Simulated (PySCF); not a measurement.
**Telling isomers of C5H8F2OSi apart by NMR**

PySCF 2.14 calculation with shieldings: GIAO PBE0/pcSseg-1 and coordinates at the GFN2-xTB level; non-relativistic Hamiltonian, one computed conformer, fast rotation and ring inversion assumed for equivalent nuclei, no solvent model.

Referencing at the same level of theory: ¹H (σ = 31.72 ppm), ¹³C (σ = 186.93 ppm) vs TMS. Splittings of carbon signals by F and P are missing where no couplings were computed. Where no couplings were computed, multiplicities follow the n + 1 count of equivalent neighbours, and m marks all less simple cases (inequivalent or close neighbours, rings, F or P nearby). Shifts are as computed. Against solution values, carbons near 30 ppm lie about +3 ppm off and those near 130 ppm about +5 ppm. Of 1211 compounds with measured shifts, 218 miss one by over three times the rms of a fit or turn the order of signals round; such compounds aren't used in these exercises.

(1) Tabulate the signals of `C=C([SiH3])/C=C/OC(F)F`, `C[Si@@H]1C=CO[C@H]1C(F)F` and their relative energies.

(2) What is the quickest way to tell C=C([SiH3])/C=C/OC(F)F from C[Si@@H]1C=CO[C@H]1C(F)F?

Answers

(1) 
| SMILES | carbon types | δC | δH | E rel. (kcal/mol) |
| --- | --- | --- | --- | --- |
| C=C([SiH3])/C=C/OC(F)F | 1×C 3×CH 1×CH2 | 151.3, 143.1, 139.9, 123.7, 122.0 | 6.68 (m, 1H), 6.68 (m, 1H), 6.16 (br s, 1H), 6.11 (d, 1H), 5.84 (br s, 1H), 4.24 (s, 3H) | 27.6 |
| C[Si@@H]1C=CO[C@H]1C(F)F | 4×CH 1×CH3 | 171.1, 122.4, 94.9, 76.8, -1.4 | 7.14 (d, 1H), 6.48 (m, 1H), 5.33 (m, 1H), 4.82 (m, 1H), 3.94 (m, 1H), 0.37 (d, 3H) | 0.0 |

Energies are electronic energies at PBE0/pcSseg-1 on these geometries, without zero-point or thermal terms, each for the one conformer computed, which needn't be the lowest.

(2) Both give the same number of carbon signals, but DEPT or the intensities differ. The first has a fully substituted alkene carbon (C) at 143.1 ppm, the second a methyl carbon bonded to Si (CH3) at -1.4 ppm. Their most deshielded carbons lie at 151.3 and 171.1 ppm. In the proton spectra the most deshielded non-exchanging signals are 6.68 (m, 1H) and 7.14 (d, 1H).

Of two timed runs behind this (PBE0/pcSseg-1 NMR shielding; inputs of 17 atoms), the shorter took 56 s of wall time and the longer 1.7 min, on one thread of AMD EPYC or Arm Neoverse N1. The hosts were shared, so the times are rough.
